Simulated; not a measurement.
Relaxation of [GaH3]+ (intended: bonds Ga1–H2, Ga1–H3, Ga1–H4; all coordinates scaled by 0.88). Method: frozen-core CCSD(T)/def2-TZVP, unrestricted.

Input:
```yaml
crystal:
  periodic: [false, false, false]
  atoms:
    - { symbol: Ga, position_ang: [0.0, 0.0, 0.0] }
    - { symbol: H, position_ang: [0.5896, -0.3844, 1.1858] }
    - { symbol: H, position_ang: [-0.2761, 1.3308, -0.2332] }
    - { symbol: H, position_ang: [-0.3135, -0.9464, -0.9526] }
basis:
  gaussian: { orbitals: def2-TZVP }
correlation:
  method: ccsd_t
scf:
  omitted_lower_state_checks: [cluster_reference, increment]
total_charge: 1
magnetization:
  spin_polarized: true
  initial_magnetization: 1
relax:
  f_tol: 0.004
  max_steps: 150
  escape_saddle: false
```

Output:

```
[...]
perturbative tasks: 7280 of 11200
perturbative tasks: 7840 of 11200
perturbative tasks: 8400 of 11200
perturbative tasks: 8960 of 11200
perturbative tasks: 9520 of 11200
perturbative tasks: 10080 of 11200
perturbative tasks: 10640 of 11200
perturbative correction -0.19345436 eV, -0.0071093167 hartree
the calculation of the forces begins
relax step   6: F+E_penalty+E_count = -52377.54790048 eV  Δ(F+E_penalty+E_count) = -3.809e-3 eV  max|allowed force component| = 1.420e-2 eV/Å  Δτ_max = 0.0255 Å  (29 SCF iters, accepted)
these checks for a lower state are left out or cut short: starts, cluster_reference, orbital_swaps, neighbouring_geometries, increment
integrals: 0.05 GiB planned
502 factors; integrals over basis functions are off by at most 6.3e-4 eV
mean field: 0.14 GiB planned
mean field -52371.61127462 eV, -1924.6212155893 hartree, gradient 1.8e-6 eV, S^2 0.752418; 0 other end points of the search recorded, 0 dependent functions left out
9 core orbitals not correlated
reference -52371.61127462 eV, -1924.6212155893 hartree; 8, 7 occupied and 49, 50 virtual orbitals, 502 factors
densities: 0.27 GiB planned
second order -5.50607874 eV of doubles, -0.00000000 eV of singles
coupled cluster: 0.21 GiB planned
cycle   1  -5.40077669 eV  change    1.1e-1 eV  update   7.6e-2  0.10 s
cycle   2  -5.69163462 eV  change   -2.9e-1 eV  update   2.6e-2  0.09 s
cycle   3  -5.74273233 eV  change   -5.1e-2 eV  update   1.3e-2  0.09 s
cycle   4  -5.74049177 eV  change    2.2e-3 eV  update   4.4e-3  0.09 s
cycle   5  -5.74253140 eV  change   -2.0e-3 eV  update   1.9e-3  0.09 s
cycle   6  -5.74296126 eV  change   -4.3e-4 eV  update   8.2e-4  0.09 s
cycle   7  -5.74300833 eV  change   -4.7e-5 eV  update   3.1e-4  0.09 s
cycle   8  -5.74310984 eV  change   -1.0e-4 eV  update   1.2e-4  0.09 s
cycle   9  -5.74310136 eV  change    8.5e-6 eV  update   3.2e-5  0.09 s
cycle  10  -5.74308872 eV  change    1.3e-5 eV  update   1.0e-5  0.09 s
cycle  11  -5.74309454 eV  change   -5.8e-6 eV  update   4.0e-6  0.09 s
cycle  12  -5.74309208 eV  change    2.5e-6 eV  update   1.5e-6  0.09 s
perturbative tasks: 0 of 11200
perturbative tasks: 560 of 11200
perturbative tasks: 1120 of 11200
perturbative tasks: 1680 of 11200
perturbative tasks: 2240 of 11200
perturbative tasks: 2800 of 11200
perturbative tasks: 3360 of 11200
perturbative tasks: 3920 of 11200
perturbative tasks: 4480 of 11200
perturbative tasks: 5040 of 11200
perturbative tasks: 5600 of 11200
perturbative tasks: 6160 of 11200
perturbative tasks: 6720 of 11200
perturbative tasks: 7280 of 11200
perturbative tasks: 7840 of 11200
perturbative tasks: 8400 of 11200
perturbative tasks: 8960 of 11200
perturbative tasks: 9520 of 11200
perturbative tasks: 10080 of 11200
perturbative tasks: 10640 of 11200
perturbative correction -0.19361001 eV, -0.0071150366 hartree
the calculation of the forces begins
relax step   7: F+E_penalty+E_count = -52377.54797671 eV  Δ(F+E_penalty+E_count) = -7.623e-5 eV  max|allowed force component| = 5.357e-3 eV/Å  Δτ_max = 0.0045 Å  (31 SCF iters, accepted)
these checks for a lower state are left out or cut short: starts, cluster_reference, orbital_swaps, neighbouring_geometries, increment
integrals: 0.05 GiB planned
502 factors; integrals over basis functions are off by at most 6.3e-4 eV
mean field: 0.14 GiB planned
mean field evaluation 128: about -52371.6108 eV, gradient 2.4e-2 eV
mean field -52371.61081903 eV, -1924.6211988466 hartree, gradient 2.1e-6 eV, S^2 0.752433; 0 other end points of the search recorded, 0 dependent functions left out
9 core orbitals not correlated
reference -52371.61081903 eV, -1924.6211988466 hartree; 8, 7 occupied and 49, 50 virtual orbitals, 502 factors
densities: 0.27 GiB planned
second order -5.50653962 eV of doubles, -0.00000000 eV of singles
coupled cluster: 0.21 GiB planned
cycle   1  -5.40117541 eV  change    1.1e-1 eV  update   7.6e-2  0.10 s
cycle   2  -5.69205082 eV  change   -2.9e-1 eV  update   2.6e-2  0.09 s
cycle   3  -5.74316239 eV  change   -5.1e-2 eV  update   1.3e-2  0.09 s
cycle   4  -5.74092400 eV  change    2.2e-3 eV  update   4.4e-3  0.09 s
cycle   5  -5.74296933 eV  change   -2.0e-3 eV  update   2.0e-3  0.09 s
cycle   6  -5.74340133 eV  change   -4.3e-4 eV  update   8.3e-4  0.09 s
cycle   7  -5.74344881 eV  change   -4.7e-5 eV  update   3.1e-4  0.09 s
cycle   8  -5.74355037 eV  change   -1.0e-4 eV  update   1.2e-4  0.09 s
cycle   9  -5.74354183 eV  change    8.5e-6 eV  update   3.2e-5  0.09 s
cycle  10  -5.74352911 eV  change    1.3e-5 eV  update   1.0e-5  0.09 s
cycle  11  -5.74353507 eV  change   -6.0e-6 eV  update   4.0e-6  0.09 s
cycle  12  -5.74353252 eV  change    2.5e-6 eV  update   1.5e-6  0.09 s
perturbative tasks: 0 of 11200
perturbative tasks: 560 of 11200
perturbative tasks: 1120 of 11200
perturbative tasks: 1680 of 11200
perturbative tasks: 2240 of 11200
perturbative tasks: 2800 of 11200
perturbative tasks: 3360 of 11200
perturbative tasks: 3920 of 11200
perturbative tasks: 4480 of 11200
perturbative tasks: 5040 of 11200
perturbative tasks: 5600 of 11200
perturbative tasks: 6160 of 11200
perturbative tasks: 6720 of 11200
perturbative tasks: 7280 of 11200
perturbative tasks: 7840 of 11200
perturbative tasks: 8400 of 11200
perturbative tasks: 8960 of 11200
perturbative tasks: 9520 of 11200
perturbative tasks: 10080 of 11200
perturbative tasks: 10640 of 11200
perturbative correction -0.19363055 eV, -0.0071157916 hartree
the calculation of the forces begins
relax step   8: F+E_penalty+E_count = -52377.54798211 eV  Δ(F+E_penalty+E_count) = -5.395e-6 eV  max|allowed force component| = 1.205e-3 eV/Å  Δτ_max = 0.0010 Å  (26 SCF iters, accepted)
these checks for a lower state are left out or cut short: cluster_reference, increment
integrals: 0.05 GiB planned
502 factors; integrals over basis functions are off by at most 6.3e-4 eV
mean field: 0.14 GiB planned
mean field -52371.61081903 eV, -1924.6211988466 hartree, gradient 2.1e-6 eV, S^2 0.752433; 1 other end points of the search recorded, 0 dependent functions left out
9 core orbitals not correlated
reference -52371.61081903 eV, -1924.6211988466 hartree; 8, 7 occupied and 49, 50 virtual orbitals, 502 factors
densities: 0.27 GiB planned
second order -5.50653962 eV of doubles, -0.00000000 eV of singles
coupled cluster: 0.21 GiB planned
cycle   1  -5.40117541 eV  change    1.1e-1 eV  update   7.6e-2  0.12 s
cycle   2  -5.69205082 eV  change   -2.9e-1 eV  update   2.6e-2  0.12 s
cycle   3  -5.74316239 eV  change   -5.1e-2 eV  update   1.3e-2  0.11 s
cycle   4  -5.74092400 eV  change    2.2e-3 eV  update   4.4e-3  0.12 s
cycle   5  -5.74296933 eV  change   -2.0e-3 eV  update   2.0e-3  0.11 s
cycle   6  -5.74340133 eV  change   -4.3e-4 eV  update   8.3e-4  0.11 s
cycle   7  -5.74344881 eV  change   -4.7e-5 eV  update   3.1e-4  0.12 s
cycle   8  -5.74355037 eV  change   -1.0e-4 eV  update   1.2e-4  0.11 s
cycle   9  -5.74354184 eV  change    8.5e-6 eV  update   3.2e-5  0.13 s
cycle  10  -5.74352912 eV  change    1.3e-5 eV  update   1.0e-5  0.12 s
cycle  11  -5.74353507 eV  change   -6.0e-6 eV  update   4.0e-6  0.11 s
cycle  12  -5.74353253 eV  change    2.5e-6 eV  update   1.5e-6  0.12 s
perturbative tasks: 0 of 11200
perturbative tasks: 560 of 11200
perturbative tasks: 1120 of 11200
perturbative tasks: 1680 of 11200
perturbative tasks: 2240 of 11200
perturbative tasks: 2800 of 11200
perturbative tasks: 3360 of 11200
perturbative tasks: 3920 of 11200
perturbative tasks: 4480 of 11200
perturbative tasks: 5040 of 11200
perturbative tasks: 5600 of 11200
perturbative tasks: 6160 of 11200
perturbative tasks: 6720 of 11200
perturbative tasks: 7280 of 11200
perturbative tasks: 7840 of 11200
perturbative tasks: 8400 of 11200
perturbative tasks: 8960 of 11200
perturbative tasks: 9520 of 11200
perturbative tasks: 10080 of 11200
perturbative tasks: 10640 of 11200
perturbative correction -0.19363055 eV, -0.0071157916 hartree
the calculation of the forces begins
Total energy: -52377.54798212 eV, -1924.8393855656 hartree
Atom 0 at     0.107374     0.324153     0.326269 Å, force     0.000131     0.000082     0.000311 eV/Å
Atom 1 at     0.686466    -0.694901     1.311387 Å, force    -0.000655     0.000985    -0.001160 eV/Å
Atom 2 at    -0.420460     1.497946    -0.503095 Å, force     0.000470    -0.001205     0.000693 eV/Å
Atom 3 at    -0.373381    -1.127198    -1.134561 Å, force     0.000054     0.000138     0.000156 eV/Å
Dipole moment:    -0.043738    -0.132042    -0.132904 e Å
Checks for a lower state left out: cluster_reference, increment
```

Vibrations at the relaxed geometry, end of the output:

```
perturbative tasks: 4480 of 11200
perturbative tasks: 5040 of 11200
perturbative tasks: 5600 of 11200
perturbative tasks: 6160 of 11200
perturbative tasks: 6720 of 11200
perturbative tasks: 7280 of 11200
perturbative tasks: 7840 of 11200
perturbative tasks: 8400 of 11200
perturbative tasks: 8960 of 11200
perturbative tasks: 9520 of 11200
perturbative tasks: 10080 of 11200
perturbative tasks: 10640 of 11200
perturbative correction -0.19365497 eV, -0.0071166888 hartree
the calculation of the forces begins
Total energy: -52377.54798177 eV, -1924.8393855530 hartree
Atom 0 at     0.107374     0.324153     0.326269 Å, force     0.000131     0.000080     0.000310 eV/Å
Atom 1 at     0.686466    -0.694901     1.311387 Å, force    -0.000654     0.000986    -0.001160 eV/Å
Atom 2 at    -0.420460     1.497946    -0.503095 Å, force     0.000470    -0.001204     0.000693 eV/Å
Atom 3 at    -0.373381    -1.127198    -1.134561 Å, force     0.000054     0.000138     0.000157 eV/Å
Dipole moment:    -0.043738    -0.132041    -0.132904 e Å
Vibrations: 298.64 506.71 650.32 689.29 2080.75 2159.59 cm⁻¹, zero-point energy 0.395838 eV
Checks for a lower state left out: cluster_reference, increment
```

Outcome: Ga1–H2 and Ga1–H3 are there, but Ga1–H4 has stretched far beyond a normal bond, leaving an H atom loosely bound to [GaH2]+ (D3h at the start, C2v at the end); minimum. <S²> of the reference = 0.75. Bonds are judged by distance (1.2 times the sum of covalent radii).
